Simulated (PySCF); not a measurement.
C2H7AlOS, SMILES [O]([AlH][S]C)C.

Coordinates come from a ωB97X-D3(BJ)/def2-SVP optimisation. The structure was generated by enumeration; whether it is a known compound was not checked. Other conformers were not sampled.

Two levels are set side by side: PBE/def2-TZVP (PySCF) and r2SCAN/def2-TZVP (PySCF). Same geometry, gas phase. Differences are taken from unrounded values.

```csv
quantity,r2SCAN
orbital gap (eV),5.22
highest occupied level (eV),-6.10
lowest empty level (eV),-0.88
dipole moment (D),1.85
mean polarisability (bohr³),75.1
```

Task: What does PBE give, and how far is it from r2SCAN? (Estimate from the structure and the level; the computed values follow.)

Result: 
```json
[
 {"quantity": "orbital gap (eV)", "PBE": "4.62", "PBE minus r2SCAN": "-0.59"},
 {"quantity": "highest occupied level (eV)", "PBE": "-5.84", "PBE minus r2SCAN": "0.26"},
 {"quantity": "lowest empty level (eV)", "PBE": "-1.22", "PBE minus r2SCAN": "-0.33"},
 {"quantity": "dipole moment (D)", "PBE": "1.75", "PBE minus r2SCAN": "-0.10"},
 {"quantity": "mean polarisability (bohr³)", "PBE": "77.6", "PBE minus r2SCAN": "2.5"}
]
```

Rough cost on one machine, each run with all the roots and properties that it gave: r2SCAN against PBE about 3 times.
